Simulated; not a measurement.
Task: The mean radii <r> (bohr) of the occupied orbitals of an atom or ion are listed with their occupations. All-electron calculation, scalar-relativistic Kohn-Sham, r2SCAN, spin-unpolarised, spherical densities, finite nucleus; meta-GGA in the generalised Kohn-Sham scheme; Fermi nuclear charge, rms radius of each element as measured or else 0.836 A^(1/3) + 0.57 fm. Program: a radial shooting solver on a logarithmic mesh with Libxc functionals.

orbital  occ.      <r>
1s          2  0.01529
2s          2  0.06433
2p          6  0.05887
3s          2   0.1651
3p          6   0.1675
3d         10   0.1519
4s          2   0.3442
4p          6   0.3610
4d         10   0.3647
5s          2   0.6327
5p          5   0.6688

Name the element and its charge.

Result: Z = 85, astatine, charge +32: At32+ in [Kr] 4d10 5s2 5p5. The 1s radius gives Z: for a bare nucleus <r> = (2 gamma + 1)/(2Z) with gamma = sqrt(1 - (Z/c)^2), 0.01511 bohr for Z = 85, and screening makes it slightly larger (0.01529 here). The occupations add up to 53, and the charge is Z minus that.

Cost: the calculation behind this took 0.13 s (wall time) on one thread (processor not recorded).
